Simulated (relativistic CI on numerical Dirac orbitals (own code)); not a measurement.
## Cn LXIV: computed level list

These numbers are calculated, not measured: Dirac-Coulomb-Breit CI, separate exchange-only KLI orbitals for each configuration, a model potential for QED, unscaled Slater integrals (own radial code, finite nucleus).

CI space (outside the closed core [Ar] 3d10): 4s2.4p6.4d10.4f3, 4s2.4p6.4d9.4f4, 4s2.4p6.4d10.4f2.5s, 4s2.4p5.4d10.4f4, 4s2.4p6.4d10.4f2.5p, 4s2.4p6.4d10.4f.5s2, 4s.4p6.4d10.4f4, 4s2.4p6.4d9.4f3.5s, 4s2.4p6.4d10.4f.5s.5p, 4s2.4p6.4d10.4f2.5d, 4s2.4p6.4d9.4f2.5s2, 4s2.4p6.4d10.4f2.6s, 4s.4p6.4d10.4f2.5s2. Levels of other configurations are missing.

The lowest level is 4s2.4p6.4d10.4f3 4I°_9/2, with 54 % of that term; Hund's rules for 4s2.4p6.4d10.4f3 give 4I° with J = 9/2, in agreement.

```tsv
No.	Configuration	Term	J	E (eV)	%	Landé g	jj configuration (%)
1	4s2.4p6.4d10.4f3	4I°	9/2	0.000	54	0.820	4f5/2^3 (99)
2	4s2.4p6.4d10.4f3	2D°	3/2	10.774	46	0.814	4f5/2^3 (99)
3	4s2.4p6.4d10.4f3	2F°	5/2	17.850	40	0.814	4f5/2^3 (98)
4	4s2.4p6.4d10.4f3	4I°	11/2	42.076	84	0.975	4f5/2^2 4f7/2 (99)
5	4s2.4p6.4d10.4f3	2G°	9/2	47.330	35	0.983	4f5/2^2 4f7/2 (99)
6	4s2.4p6.4d10.4f3	2K°	13/2	51.312	61	0.986	4f5/2^2 4f7/2 (98)
7	4s2.4p6.4d10.4f3	4F°	5/2	51.715	62	0.998	4f5/2^2 4f7/2 (99)
8	4s2.4p6.4d10.4f3	2G°	7/2	52.083	54	0.978	4f5/2^2 4f7/2 (100)
9	4s2.4p6.4d10.4f3	4S°	3/2	52.168	34	1.229	4f5/2^2 4f7/2 (99)
10	4s2.4p6.4d10.4f3	2L°	15/2	55.992	54	0.999	4f5/2^2 4f7/2 (98)
11	4s2.4p6.4d10.4f3	4G°	7/2	57.366	56	1.061	4f5/2^2 4f7/2 (98)
12	4s2.4p6.4d10.4f3	4D°	5/2	60.092	38	1.070	4f5/2^2 4f7/2 (99)
13	4s2.4p6.4d10.4f3	4D°	1/2	60.167	66	0.210	4f5/2^2 4f7/2 (100)
14	4s2.4p6.4d10.4f3	4D°	3/2	60.259	42	1.028	4f5/2^2 4f7/2 (99)
15	4s2.4p6.4d10.4f3	2I°	11/2	60.346	45	1.024	4f5/2^2 4f7/2 (99)
16	4s2.4p6.4d10.4f3	2H°	9/2	64.917	40	1.045	4f5/2^2 4f7/2 (96)
17	4s2.4p6.4d10.4f3	2F°	7/2	81.771	43	1.173	4f5/2^2 4f7/2 (92)
18	4s2.4p6.4d10.4f3	4I°	13/2	88.052	75	1.056	4f5/2 4f7/2^2 (98)
19	4s2.4p6.4d10.4f3	2H°	9/2	93.808	41	1.064	4f5/2 4f7/2^2 (99)
20	4s2.4p6.4d10.4f3	4I°	15/2	95.116	46	1.069	4f5/2 4f7/2^2 (96)
21	4s2.4p6.4d10.4f3	2H°	11/2	95.312	63	1.095	4f5/2 4f7/2^2 (98)
22	4s2.4p6.4d10.4f3	4F°	7/2	95.805	52	1.071	4f5/2 4f7/2^2 (99)
23	4s2.4p6.4d10.4f3	4S°	3/2	97.412	42	1.294	4f5/2 4f7/2^2 (99)
24	4s2.4p6.4d10.4f3	2D°	5/2	100.606	66	1.162	4f5/2 4f7/2^2 (99)
25	4s2.4p6.4d10.4f3	4G°	9/2	100.680	53	1.110	4f5/2 4f7/2^2 (98)
26	4s2.4p6.4d10.4f3	2I°	11/2	103.374	39	1.071	4f5/2 4f7/2^2 (99)
27	4s2.4p6.4d10.4f3	2P°	1/2	103.386	66	0.429	4f5/2 4f7/2^2 (100)
28	4s2.4p6.4d10.4f3	2I°	13/2	103.789	84	1.043	4f5/2 4f7/2^2 (100)
29	4s2.4p6.4d10.4f3	2L°	17/2	104.884	100	1.048	4f5/2 4f7/2^2 (100)
30	4s2.4p6.4d10.4f3	2D°	3/2	106.544	45	0.993	4f5/2 4f7/2^2 (99)
31	4s2.4p6.4d10.4f3	2F°	5/2	108.325	47	0.961	4f5/2 4f7/2^2 (99)
32	4s2.4p6.4d10.4f3	4D°	7/2	110.391	45	1.212	4f5/2 4f7/2^2 (93)
33	4s2.4p6.4d10.4f3	2G°	9/2	114.462	69	1.051	4f5/2 4f7/2^2 (97)
34	4s2.4p6.4d10.4f3	2G°	7/2	118.560	47	1.030	4f5/2 4f7/2^2 (96)
35	4s2.4p6.4d10.4f3	2F°	5/2	131.497	69	0.945	4f5/2 4f7/2^2 (91)
36	4s2.4p6.4d10.4f3	4I°	15/2	136.713	46	1.106	4f7/2^3 (97)
37	4s2.4p6.4d10.4f3	2G°	9/2	141.879	49	1.121	4f7/2^3 (99)
38	4s2.4p6.4d10.4f3	2H°	11/2	145.599	50	1.122	4f7/2^3 (98)
39	4s2.4p6.4d10.4f3	2D°	3/2	146.433	43	1.110	4f7/2^3 (99)
40	4s2.4p6.4d10.4f3	2F°	5/2	157.946	43	1.057	4f7/2^3 (91)
41	4s2.4p6.4d10.4f3	2F°	7/2	163.614	61	1.114	4f7/2^3 (96)
42	4d9.4f4(3H)	4H	9/2	403.078	21	0.953	4d5/2^5 4f5/2^4 (97)
43	4d9.4f4(3H)	4H	7/2	406.347	21	0.856	4d5/2^5 4f5/2^4 (94)
44	4d9.4f4(3H)	4I	11/2	408.878	19	0.948	4d5/2^5 4f5/2^4 (97)
45	4d9.4f4(3H)	4G	5/2	410.133	24	0.785	4d5/2^5 4f5/2^4 (95)
```

Energies count from the lowest computed level; ° marks odd parity. Percentages are summed over parent terms; the parents shown are those of the largest component, closed shells are left out there. Filled j subshells are mostly left out of the jj labels.

The mean weight of the leading LS term, summed over parents, in these 45 levels is 51 %, and that of the leading jj configuration (from the same eigenvectors) 98 %, so jj coupling describes them better and the LS labels are nominal.

At this charge energies of transitions that change n are usually good to better than 1 %, and those within a shell (Δn = 0) to a few per cent.

LS names give the leading component of a level, which can be under half, so a name can repeat, a term be missing and a line seem to break the LS rules.

The calculation behind this took 3.1 s on one thread (processor not recorded).
